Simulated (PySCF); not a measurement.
phosphoric acid (H₃O₄P), SMILES O=P(O)(O)O. Atoms are numbered in the order given.

```xyz
8

O     -0.7699     1.2214     0.5975
P      0.0000     0.0000    -0.1192
O      0.0000     0.0000    -1.5996
O      1.4428     0.0561     0.5975
O     -0.6728    -1.2775     0.5975
H     -1.5436     1.4926     0.0817
H      2.0645     0.5905     0.0817
H     -0.5208    -2.0831     0.0817
```
Charge 0, spin multiplicity 1.

The structure is a stationary point at B3LYP-D3(BJ)/def2-SVP. Other conformers were not sampled.

Method: PBE/def2-TZVP (PySCF).

ESP charges are fitted to the potential on shells at 1.4 to 2.0 van der Waals radii. Atomic charges (e):

| atom | Mulliken | ESP fit | IAO | meta-Löwdin | Löwdin |
|---|---|---|---|---|---|
| O1 | -0.40 | -0.50 | -0.74 | -0.68 | -0.11 |
| P2 | 0.67 | 0.88 | 1.96 | 1.74 | 0.02 |
| O3 | -0.46 | -0.60 | -0.89 | -0.81 | -0.25 |
| O4 | -0.40 | -0.49 | -0.74 | -0.68 | -0.11 |
| O5 | -0.40 | -0.50 | -0.74 | -0.68 | -0.11 |
| H6 | 0.33 | 0.41 | 0.39 | 0.37 | 0.19 |
| H7 | 0.33 | 0.40 | 0.39 | 0.37 | 0.19 |
| H8 | 0.33 | 0.41 | 0.39 | 0.37 | 0.19 |

Problem. Give the Mayer and Wiberg (Löwdin basis) orders of the bonds. (The exact figures need the calculation; the answer reports its results.)

Solution. 
```json
[
 {"bond": "O1–P2", "Mayer": "1.23", "Wiberg": "1.61"},
 {"bond": "P2–O3", "Mayer": "2.09", "Wiberg": "2.48"},
 {"bond": "P2–O4", "Mayer": "1.23", "Wiberg": "1.61"},
 {"bond": "P2–O5", "Mayer": "1.23", "Wiberg": "1.61"},
 {"bond": "O1–H6", "Mayer": "0.86", "Wiberg": "1.01"},
 {"bond": "O4–H7", "Mayer": "0.86", "Wiberg": "1.01"},
 {"bond": "O5–H8", "Mayer": "0.86", "Wiberg": "1.01"}
]
```
